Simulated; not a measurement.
Stepwise reaction of `[OH][GaH2]` with methanol, as a gas-phase model of exchange steps in deposition or etching. ΔE in kJ/mol.

Isolated molecules relaxed with PBE0-D4/def2-TZVP; ΔE leaves out vibrations. CCSD(T)/CBS adds triple-zeta CCSD(T) − MP2 to the extrapolated MP2 energy (def2 sets, frozen cores). This one scheme is used for every species. DFT in def2-TZVPP. B3LYP here is the variant with VWN-RPA as its local correlation; programs differ in this. For Ga outer-core shells are correlated without core-valence functions, which leaves a few kJ/mol of doubt a bond. Scalar relativity is left out up to krypton. Each species was taken in one conformer, which may not be the lowest.

| step | reaction | PBE-D4 | B3LYP-D4 | ωB97M-V | CCSD(T)/CBS |
| --- | --- | --- | --- | --- | --- |
| 2 | `C[O][GaH][OH]` + CH₃OH → `C[O][Ga]([OH])[O]C` + H₂ | -19.2 | -23.6 | -19.3 | -26.4 |

(1) Give the row of step 1, `[OH][GaH2]` + CH₃OH → `C[O][GaH][OH]` + H₂. (Best estimate.)

(2) By hand: ΔE of the 2 steps together at CCSD(T)/CBS.

Results:

(1) Computed: 
```csv
step,reaction,PBE-D4,B3LYP-D4,ωB97M-V,CCSD(T)/CBS
1,`[OH][GaH2]` + CH₃OH → `C[O][GaH][OH]` + H₂,-40.0,-42.8,-38.3,-45.1
```

(2) (-45.1) + (-26.4) = -71.5 kJ/mol, or -35.8 kJ/mol a step.

In ΔE each step is higher than the one before. All are downhill at CCSD(T)/CBS. PBE-D4 differs from CCSD(T)/CBS by 5.1 to 7.2 kJ/mol a step. Isolated molecules leave out the surface, adducts and barriers. Largest T1 diagnostic: 0.015.

Wall-clock times of runs on species here (2 to 13 atoms): PBE0-D4/def2-TZVPP single point (5 runs), 0.05 to 3.7 s each on 2 threads, plus one NVIDIA H100 GPU for one of the runs; PBE0-D4/def2-TZVP vibrational analysis (4 runs), 0.15 s to 2.4 min each on 2 threads, plus one NVIDIA H100 GPU for one of the runs. The processor was AMD EPYC 7R13 (where recorded). Some hosts and some GPUs were shared, so the times are rough. The program was a development build.
